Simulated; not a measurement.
Reactions of H₆NPSSi, SMILES `[SiH3]NPS`.

Isolated molecules relaxed with PBE0-D4/def2-TZVP; ΔE leaves out vibrations. CCSD(T)/CBS is the MP2 limit (def2-TZVPP, def2-QZVPP) plus CCSD(T) − MP2 in def2-TZVPP, frozen cores. This one scheme is used for every species. DFT in def2-TZVPP. For Ga, Se outer-core shells are correlated without core-valence functions, which leaves a few kJ/mol of doubt a bond. Scalar relativity is left out up to krypton. One conformer a species, not always the lowest. Close contacts that the SMILES don't draw, and that count in the energies: Ga···S 2.53 Å in `S[PH][GaH2]`.

```json
{"reaction": "`[SiH3]NPS` + `C#CC` → `[SiH3]NP` + `CC#CS`", "HF/CBS(def2) (kJ/mol)": "64", "r2SCAN-D4 (kJ/mol)": "70", "PBE0-D4 (kJ/mol)": "69", "CCSD(T)/CBS(def2) (kJ/mol)": "75"}
{"reaction": "`[SiH3]NPS` + `C=C[CH2][GaH2]` → `S[PH][GaH2]` + `C=CCN[SiH3]`", "HF/CBS(def2) (kJ/mol)": "12", "r2SCAN-D4 (kJ/mol)": "21", "PBE0-D4 (kJ/mol)": "15", "CCSD(T)/CBS(def2) (kJ/mol)": "20"}
{"reaction": "`[SiH3]NPS` + `NBC(F)F` → `NBPS` + `FC(F)N[SiH3]`", "HF/CBS(def2) (kJ/mol)": "19", "r2SCAN-D4 (kJ/mol)": "16", "PBE0-D4 (kJ/mol)": "15", "CCSD(T)/CBS(def2) (kJ/mol)": "22"}
{"reaction": "`[SiH3]NPS` + `CC(N)O` → `OPS` + `CC(N)N[SiH3]`", "HF/CBS(def2) (kJ/mol)": "0", "r2SCAN-D4 (kJ/mol)": "-1", "PBE0-D4 (kJ/mol)": "0", "CCSD(T)/CBS(def2) (kJ/mol)": "-1"}
{"reaction": "`[SiH3]NPS` + `CC=C=C(O)Cl` → `C[SiH2]NPS` + `C=C=C(O)Cl`", "HF/CBS(def2) (kJ/mol)": "-23", "r2SCAN-D4 (kJ/mol)": "-31", "PBE0-D4 (kJ/mol)": "-29", "CCSD(T)/CBS(def2) (kJ/mol)": "-31"}
{"reaction": "`[SiH3]NPS` + `[AlH2][SeH]` → `PS` + `[SiH3][NH][AlH][SeH]`", "HF/CBS(def2) (kJ/mol)": "-99", "r2SCAN-D4 (kJ/mol)": "-97", "PBE0-D4 (kJ/mol)": "-91", "CCSD(T)/CBS(def2) (kJ/mol)": "-98"}
```

Largest T1 diagnostic: 0.014, for `S[PH][GaH2]`.

Wall times of runs on species here (5 to 15 atoms): PBE0-D4/def2-TZVPP single point (19 runs), 0.75 to 5.5 s each on 2 to 4 threads; MP2/def2-QZVPP single point (17 runs), 6.5 to 49 s each on 2 to 4 threads; CCSD(T)/def2-QZVPP single point, 47 s on 2 threads; PBE0-D4/def2-TZVP vibrational analysis (15 runs), 20 s to 4.2 min each on 2 to 4 threads. They ran on various AMD EPYC, Arm Neoverse and Intel Xeon processors (where recorded). Some hosts were shared, and the program was a development build.
